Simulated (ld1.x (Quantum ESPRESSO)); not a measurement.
**Logarithmic derivatives: gadolinium, ultrasoft**

ld1.x (Quantum ESPRESSO) 7.5 input, shortened:

```
&input
   title='Gd', zed=64., rel=2, dft='PBESOL', iswitch=3,
   config='[Xe] 4f7 5d1 6s2 6p0', rel_dist='average'
 /
 &inputp
   pseudotype=3, tm=.true., lloc=-1, rcloc=1.55,
   nlcc=.false.,
   which_augfun='PSQ', rmatch_augfun=0.65
 /
8
5S  1  0   2.00   0.00  1.85  2.55  0.0
6S  2  0   2.00   0.00  1.85  2.55  0.0
5P  2  1   6.00   0.00  2.90  3.15  0.0
6P  3  1   0.00   0.00  2.90  3.15  0.0
5D  3  2   1.00   0.00  2.15  2.50  0.0
5D  3  2   0.00   0.20  2.15  2.50  0.0
4F  4  3   7.00   0.00  0.60  0.75  0.0
4F  4  3   0.00  -0.20  0.60  0.75  0.0
 &test
   configts(1)='4f7 5s2 5p6 5d1 6s2 6p0'
 /
```

Open shells are filled in proportion to 2j + 1 (rel_dist='average').

The phase is arctan(r·u′/u) with u = r·R(r), unwrapped; energies in Ry, scanned from -6 to 5 Ry. A pole is an energy at which the radial function vanishes at the test radius. The pseudo phase is shifted by a multiple of π to meet the all-electron one at the reference energy, and phase errors are pseudo minus all-electron; the curves can meet again beyond the range given. Levels narrower than the energy grid can be missing from the lists of poles. n/a: not evaluated, since a narrow level or a reset projector energy made the automatic matching unsafe.

Task: For each channel, where are the poles, and over which energies does the pseudopotential scatter like the atom?

Result:

```tsv
channel	radius (bohr)	reference energy (Ry)	poles, all-electron	poles, pseudo	unbroken range about the reference energy with phases within 0.05 rad	phase error 1 Ry above the reference energy (rad)
s	3.40	-0.30	-3.64, 1.21	-3.64, 0.82, 2.69	below 0.6	-0.056
p1/2	3.40	-0.11	-2.20, 2.03	-2.20, 1.70, 4.47	below 1.7	-0.024
p3/2	3.40	-0.09	-1.86, 2.29	-1.85, -1.14, 1.27	-0.7 to 0.2	-0.249
d3/2	3.40	-0.20	0.19, 4.02	0.19, 3.83	below 4.7	-0.000
d5/2	3.40	-0.18	0.24, 4.09	0.24, 3.89	below 4.7	-0.000
f5/2	3.40	-0.67	2.48	2.48	n/a	n/a
f7/2	3.40	-0.62	-0.60, 2.49	-0.60, 2.49	the whole range	+0.000
```

The ghost test of this file was not conclusive. Its overlap operator is not positive definite in a basis up to 400 Ry (lowest eigenvalue s -0.01, p3/2 -0.69), so the file is unfit for use: the generalised eigenproblem breaks down once the basis is large enough, and its test numbers describe a broken file.

Phases in the d3/2 channel:

```csv
E (Ry),all-electron,pseudo
-6.00,1.449,1.449
-5.74,1.446,1.446
-5.48,1.443,1.443
-5.22,1.440,1.440
-4.96,1.437,1.437
-4.70,1.433,1.433
-4.44,1.429,1.429
-4.18,1.424,1.424
-3.92,1.419,1.419
-3.66,1.414,1.414
-3.40,1.407,1.407
-3.14,1.400,1.400
-2.88,1.392,1.392
-2.62,1.383,1.383
-2.36,1.371,1.371
-2.10,1.358,1.358
-1.84,1.341,1.341
-1.58,1.318,1.318
-1.32,1.287,1.287
-1.06,1.239,1.239
-0.80,1.152,1.152
-0.54,0.922,0.922
-0.28,-0.278,-0.278
-0.02,-1.374,-1.374
0.24,-1.599,-1.599
0.50,-1.707,-1.707
0.76,-1.794,-1.794
1.02,-1.894,-1.895
1.28,-2.051,-2.053
1.54,-2.378,-2.386
1.80,-3.161,-3.190
2.06,-3.970,-3.994
2.32,-4.309,-4.324
2.58,-4.461,-4.473
2.84,-4.546,-4.558
3.10,-4.602,-4.613
3.36,-4.642,-4.655
3.62,-4.673,-4.688
3.88,-4.700,-4.718
4.14,-4.723,-4.747
4.40,-4.745,-4.777
4.66,-4.767,-4.813
4.92,-4.790,-4.862
```

Cost: the calculation behind this took 3.5 s of wall time on one thread (processor not recorded).
